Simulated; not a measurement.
**Strength of the N–C bond: C2H8BN → CH5BN + CH3**

Species: C2H8BN `BN(C)C`, singlet; CH5BN `B[N]C`, doublet; CH3 (methyl radical) `[CH3]`, doublet. 

Shapes, held fixed at every level: PBE0-D4/def2-TZVP. Programs: an electronic-structure code. The zero-point and thermal change to 298 K, harmonic and unscaled (PBE0-D4/def2-TZVP), is -29.2 kJ/mol.

```json
{"level": "HF/def2-SVP", "kind": "Hartree–Fock", "ΔH(298 K) (kJ/mol)": "+254.1", "less CCSD(T)/CBS estimate": "-127.9"}
{"level": "HF/def2-TZVPP", "kind": "Hartree–Fock", "ΔH(298 K) (kJ/mol)": "+243.0", "less CCSD(T)/CBS estimate": "-139.0"}
{"level": "SPW92/def2-TZVPP", "kind": "LDA", "ΔH(298 K) (kJ/mol)": "+422.9", "less CCSD(T)/CBS estimate": "+40.9"}
{"level": "r2SCAN0-D4/def2-TZVPP", "kind": "global hybrid", "ΔH(298 K) (kJ/mol)": "+333.6", "less CCSD(T)/CBS estimate": "-48.4"}
{"level": "wB97M-V/def2-TZVPP", "kind": "range-separated hybrid", "ΔH(298 K) (kJ/mol)": "+373.8", "less CCSD(T)/CBS estimate": "-8.2"}
{"level": "CCSD/def2-SVP", "kind": "coupled cluster or CI", "ΔH(298 K) (kJ/mol)": "+364.3", "less CCSD(T)/CBS estimate": "-17.7"}
{"level": "CCSD(T)/def2-TZVPP", "kind": "coupled cluster or CI", "ΔH(298 K) (kJ/mol)": "+373.4", "less CCSD(T)/CBS estimate": "-8.6"}
{"level": "CCSD(T)/CBS estimate", "kind": "coupled cluster or CI", "ΔH(298 K) (kJ/mol)": "+382.0", "less CCSD(T)/CBS estimate": "0.0"}
```

The highest level, CCSD(T)/CBS estimate, gives ΔH(298 K) = +382.0 kJ/mol; the levels span +243.0 to +422.9. The column of differences is taken from that level and isn't an error. Hartree–Fock misses the correlation of the pair that is broken and comes out low. No measured value is set beside it here. Open shells run unrestricted unless RO is named. The CBS estimate extrapolates MP2 from def2-TZVPP and def2-QZVPP and adds CCSD(T) − MP2 in the triple-zeta set, cores frozen.

Time and hardware: 18 of the runs behind this (inputs of 4 to 12 atoms) took 0.25 s to 5 min of wall time each (median 3.3 s), on 2 threads (processor not recorded). For example: CCSD(T)/def2-SVP single point (3 runs), 0.4 to 8.5 s each; r2SCAN0-D4/def2-TZVPP single point (3 runs), 0.85 to 10 s each; wB97M-V/def2-TZVPP single point (3 runs), 1.4 to 23 s each; CCSD(T)/def2-TZVPP single point (3 runs), 1.1 s to 3.8 min each; PBE0-D4/def2-TZVP vibrational analysis (3 runs), 3.1 s to 5 min each. This isn't a like-for-like benchmark. The program was a development build.
